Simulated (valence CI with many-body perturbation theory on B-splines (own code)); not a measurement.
# Level structure of Ac⁸⁺

Calculated by relativistic CI+MBPT: three valence electrons over a frozen Dirac-Fock core [Xe] 4f14 5d10, radial functions for each j: 7 s, 7 p, 7 d, 7 f, 4 g, 2 h, with the one-electron correlation potential Σ1 (screened to all orders), the two-electron term Σ2, the three-electron term Σ3, Breit, model QED; selected single and double excitations, second order for the rest, scaled by the run's own slope (own B-spline code, finite nucleus).

No measured spectrum was set against this ion. As an estimate, levels hold to about 250 cm⁻¹ or 0.2 % of their energy and the worst to 1 %, as in measured heavy ions of charge 2 to 7; those with d or f electrons hold less well.

Levels 1 to 34 of 34, with energies above the lowest level, (6s^2 6p1/2) J=1/2. "Leading %" is the weight of the configuration and term that name the level; weights of strongly mixed levels are sums over their largest components and can fall short, so below about 35 % the name and the second component can differ from the true leading terms, or belong to a minority configuration. In the jj column 3d3/2^4 stands for four electrons in 3d with j = 3/2. Lifetimes count E1, E2, E3, M1 and M2 decay at the calculated energies, and are blank where another channel may lead or the interval is too uncertain; long ones can be off by a factor of two.

| No. | Configuration | Term | J | E (eV) | Leading % | g | Lifetime | Leading jj |
| --- | --- | --- | --- | --- | --- | --- | --- | --- |
| 1 | 6s²6p | ²P° | 1/2 | 0.000 | 99 | 0.665 |  | 6s^2 6p1/2 (99 %) |
| 2 | 6s²6p | ²P° | 3/2 | 9.374 | 99 | 1.334 | 234 μs | 6s^2 6p3/2 (99 %) |
| 3 | 6s6p² | ⁴P | 1/2 | 17.367 | 69 | 2.349 | 834 ps | 6s 6p1/2^2 (92 %) |
| 4 | 5f6s² | ²F° | 5/2 | 23.137 | 98 | 0.856 | 41.2 μs | 5f5/2 6s^2 (98 %) |
| 5 | 5f6s² | ²F° | 7/2 | 23.686 | 99 | 1.143 | 317 μs | 5f7/2 6s^2 (99 %) |
| 6 | 6s6p² | ⁴P | 3/2 | 24.425 | 93 | 1.679 | 7.19 ns | 6s 6p1/2 6p3/2 (98 %) |
| 7 | 6s6p² | ²D | 5/2 | 26.013 | 49 | 1.395 | 1.82 ns | 6s 6p1/2 6p3/2 (94 %) |
| 8 | 6s6p² | ²D | 3/2 | 28.110 | 69 | 0.943 | 105 ps | 6s 6p1/2 6p3/2 (91 %) |
| 9 | 6s6p² | ²P | 1/2 | 28.927 | 73 | 1.155 | 40.3 ps | 6s 6p1/2 6p3/2 (90 %) |
| 10 | 6s6p² | ⁴P | 5/2 | 34.337 | 44 | 1.379 | 4.88 ns | 6s 6p3/2^2 (77 %) |
| 11 | 6s²6d | ²D | 3/2 | 35.183 | 85 | 0.841 | 26.2 ps | 6s^2 6d3/2 (85 %) |
| 12 | 6s²6d | ²D | 5/2 | 37.247 | 65 | 1.207 | 40.5 ps | 6s^2 6d5/2 (65 %) |
| 13 | 5f6s6p | ⁴G | 5/2 | 38.222 | 71 | 0.690 | 627 ps | 5f5/2 6s 6p1/2 (94 %) |
| 14 | 6s6p² | ²S | 1/2 | 38.613 | 70 | 1.836 | 72.9 ps | 6s 6p3/2^2 (95 %) |
| 15 | 6s6p² | ²P | 3/2 | 38.677 | 60 | 1.130 | 35.6 ps | 6s 6p3/2^2 (77 %) |
| 16 | 5f6s6p | ⁴G | 7/2 | 38.941 | 50 | 1.105 | 5.97 ns | 5f7/2 6s 6p1/2 (60 %) |
| 17 | 5f6s6p | ²F | 7/2 | 39.565 | 36 | 1.205 | 1.72 ns | 5f7/2 6s 6p1/2 (52 %) |
| 18 | 5f6s6p | ⁴F | 5/2 | 40.111 | 39 | 1.115 | 255 ps | 5f7/2 6s 6p1/2 (44 %) |
| 19 | 5f6s6p | ⁴G | 9/2 | 40.216 | 41 | 1.216 | 2.01 ns | 5f7/2 6s 6p1/2 (93 %) |
| 20 | 5f6s6p | ⁴F | 3/2 | 40.327 | 58 | 0.646 | 101 ps | 5f5/2 6s 6p1/2 (71 %) |
| 21 | 5f6s6p | ²G | 7/2 | 41.430 | 60 | 1.011 | 943 ps | 5f7/2 6s 6p1/2 (84 %) |
| 22 | 5f6s6p | ²F | 5/2 | 41.433 | 48 | 0.988 | 641 ps | 5f7/2 6s 6p1/2 (47 %) |
| 23 | 6s²7s | ²S | 1/2 | 44.896 | 98 | 1.999 | 21.5 ps | 6s^2 7s (98 %) |
| 24 | 6p³ | ²P° | 3/2 | 46.063 | 40 | 1.323 | 86.8 ps | 6p1/2^2 6p3/2 (89 %) |
| 25 | 5f6s6p | ⁴F | 7/2 | 47.562 | 50 | 1.168 | 3.34 ns | 5f5/2 6s 6p3/2 (89 %) |
| 26 | 5f6s6p | ⁴F | 9/2 | 47.683 | 51 | 1.254 | 285 ns | 5f7/2 6s 6p3/2 (60 %) |
| 27 | 5f6s6p | ⁴F | 5/2 | 47.864 | 42 | 1.110 | 1.72 ns | 5f5/2 6s 6p3/2 (95 %) |
| 28 | 5f6s6p | ⁴G | 11/2 | 48.089 | 100 | 1.273 | 294 μs | 5f7/2 6s 6p3/2 (100 %) |
| 29 | 5f6s6p | ⁴D | 3/2 | 48.290 | 78 | 1.031 | 4.38 ns | 5f5/2 6s 6p3/2 (96 %) |
| 30 | 5f6s6p | ⁴D | 1/2 | 48.544 | 100 | -0.003 | 888 ns | 5f5/2 6s 6p3/2 (100 %) |
| 31 | 5f6s6p | ²F | 7/2 | 48.716 | 46 | 1.190 | 1.20 ns | 5f7/2 6s 6p3/2 (92 %) |
| 32 | 5f6s6p | ²F | 5/2 | 49.178 | 45 | 1.051 | 258 ps | 5f7/2 6s 6p3/2 (79 %) |
| 33 | 5f6s6p | ²G | 9/2 | 49.905 | 85 | 1.133 | 5.25 ns | 5f5/2 6s 6p3/2 (57 %) |
| 34 | 6s6p6d | ⁴F° | 3/2 | 50.255 | 78 | 0.535 | 191 ps | 6s 6p1/2 6d3/2 (95 %) |

The ionisation energy to 6s² ¹S0 of the next ion comes out as 115.14 eV (NIST: 113.9 ± 2.2 eV (theoretical)). All 34 levels together are meant to be complete up to 50.664 eV.

The calculation behind this took 63 s of wall time on one thread of Intel Xeon 6975P-C (Granite Rapids). The host was shared, so the time is rough.
